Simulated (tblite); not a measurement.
Parent: `[CH:1]#[C:2][Si@H:3]1[CH:4]=[CH:5][SiH2:6][O:7]1`, C4H6OSi2.

Computed geometry: GFN2-xTB, gas phase. One conformer each, not checked by frequencies here.

```csv
coordinate of the parent,value
C1≡C2,1.202 Å
C2–Si3,1.850 Å
Si3–C4,1.891 Å
C4=C5,1.334 Å
C5–Si6,1.890 Å
Si6–O7,1.640 Å
Si3–O7,1.645 Å
C1–C2–Si3,179.3°
C2–Si3–C4,112.2°
C2–Si3–O7,109.5°
C4–Si3–O7,97.0°
Si3–C4–C5,113.3°
C4–C5–Si6,113.5°
C5–Si6–O7,97.0°
Si3–O7–Si6,119.3°
```

Question: How does the shared frame change in `[CH:1]#[C:2][Si@@H:3]1[CH:4]=[C:5]([C:6](=[CH2:7])[CH3:8])[SiH2:9][O:10]1` with C4–C5–C6–C7 179°, C7H10OSi2? Atoms pair as C1 = C1, C2 = C2, Si3 = Si3, C4 = C4, C5 = C5, Si6 = Si9, O7 = O10 (parent first).

Answer: 
```json
{"parent": "C1≡C2", "relative": "C1≡C2", "value in the relative": "1.202 Å", "change": "0.000"}
{"parent": "C2–Si3", "relative": "C2–Si3", "value in the relative": "1.851 Å", "change": "+0.001"}
{"parent": "Si3–C4", "relative": "Si3–C4", "value in the relative": "1.881 Å", "change": "-0.010"}
{"parent": "C4=C5", "relative": "C4=C5", "value in the relative": "1.347 Å", "change": "+0.013"}
{"parent": "C5–Si6", "relative": "C5–Si9", "value in the relative": "1.902 Å", "change": "+0.012"}
{"parent": "Si6–O7", "relative": "Si9–O10", "value in the relative": "1.635 Å", "change": "-0.005"}
{"parent": "Si3–O7", "relative": "Si3–O10", "value in the relative": "1.646 Å", "change": "+0.001"}
{"parent": "C1–C2–Si3", "relative": "C1–C2–Si3", "value in the relative": "178.9°", "change": "-0.4"}
{"parent": "C2–Si3–C4", "relative": "C2–Si3–C4", "value in the relative": "111.8°", "change": "-0.4"}
{"parent": "C2–Si3–O7", "relative": "C2–Si3–O10", "value in the relative": "109.4°", "change": "-0.1"}
{"parent": "C4–Si3–O7", "relative": "C4–Si3–O10", "value in the relative": "97.3°", "change": "+0.3"}
{"parent": "Si3–C4–C5", "relative": "Si3–C4–C5", "value in the relative": "114.1°", "change": "+0.8"}
{"parent": "C4–C5–Si6", "relative": "C4–C5–Si9", "value in the relative": "111.9°", "change": "-1.6"}
{"parent": "C5–Si6–O7", "relative": "C5–Si9–O10", "value in the relative": "97.8°", "change": "+0.8"}
{"parent": "Si3–O7–Si6", "relative": "Si3–O10–Si9", "value in the relative": "118.8°", "change": "-0.5"}
```

Of the parent's bonds, C4–C5 and C5–Si6 change most and about equally (+0.012 to +0.013 Å). Bonds of the relative outside the shared frame: C5–C6 1.457, C6=C7 1.333, C6–C8 1.502 Å. Point group C1 → C1.

Of two timed runs behind this (GFN2-xTB geometry optimisation; inputs of 13 to 20 atoms), the shorter took 0.63 s of wall time and the longer 2.1 s, on one thread of Arm Neoverse N1. The hosts were shared, so the times are rough.
